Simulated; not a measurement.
All-electron atom: the sulfur ion S3+ in [Ne] 3s2 3p1.

Calculated with a radial shooting solver on a logarithmic mesh with Libxc functionals: non-relativistic Kohn-Sham, PBE, spin-polarised, spherical densities, point nucleus; open shells are filled with parallel spins first.

Energy parts (eV):
part                      energy
total                 -10760.093
kinetic                10748.196
electron-nucleus      -25080.307
Hartree                 4232.805
exchange-correlation    -660.787

Orbitals (lengths in bohr, moments of r in powers of bohr; r(max) is where P^2 peaks; r(90%) holds 90 % of the orbital's charge):
1s up: occ. 1; eigenvalue (eV) -2440.793; r(90%) 0.174; <1/r> 15.56; <r^4> 0.0004174; r(max) 0.06371
1s down: occ. 1; eigenvalue (eV) -2440.598; r(90%) 0.174; <1/r> 15.56; <r^4> 0.0004172; r(max) 0.06371
2s up: occ. 1; eigenvalue (eV) -252.1332; r(90%) 0.752; <1/r> 3.052; <r^4> 0.1359; r(max) 0.3896
2s down: occ. 1; eigenvalue (eV) -251.9291; r(90%) 0.751; <1/r> 3.052; <r^4> 0.1355; r(max) 0.3897
2p up: occ. 3; eigenvalue (eV) -198.3891; r(90%) 0.735; <1/r> 2.961; <r^4> 0.1273; r(max) 0.3258
2p down: occ. 3; eigenvalue (eV) -198.1119; r(90%) 0.734; <1/r> 2.960; <r^4> 0.1267; r(max) 0.3260
3s up: occ. 1; eigenvalue (eV) -52.8253; r(90%) 2.25; <1/r> 0.9042; <r^4> 10.87; r(max) 1.346
3s down: occ. 1; eigenvalue (eV) -51.1402; r(90%) 2.26; <1/r> 0.9058; <r^4> 11.08; r(max) 1.340
3p up: occ. 1; eigenvalue (eV) -40.9945; r(90%) 2.50; <1/r> 0.8132; <r^4> 16.29; r(max) 1.443
3p down: occ. 0; eigenvalue (eV) -39.3541; r(90%) 2.52; <1/r> 0.8110; <r^4> 16.94; r(max) 1.440
3d up: occ. 0; eigenvalue (eV) -24.6940; r(90%) 3.11; <1/r> 0.6150; <r^4> 38.28; r(max) 1.622
3d down: occ. 0; eigenvalue (eV) -23.2802; r(90%) 3.18; <1/r> 0.6073; <r^4> 42.11; r(max) 1.636
4s up: occ. 0; eigenvalue (eV) -19.3693; r(90%) 4.93; <1/r> 0.3955; <r^4> 256.8; r(max) 3.295

The highest occupied level is 3p up at -40.994 eV. For comparison, the ionisation energy in NIST's Atomic Spectra Database is 47.22 eV (semi-empirical). In exact Kohn-Sham theory the highest level is minus the ionisation energy, but local and semilocal functionals leave it too shallow, through self-interaction and a potential that decays too fast; potentials with the right tail come closer.

Time and hardware: the calculation behind this needed 0.11 s of wall time on one thread (processor not recorded).
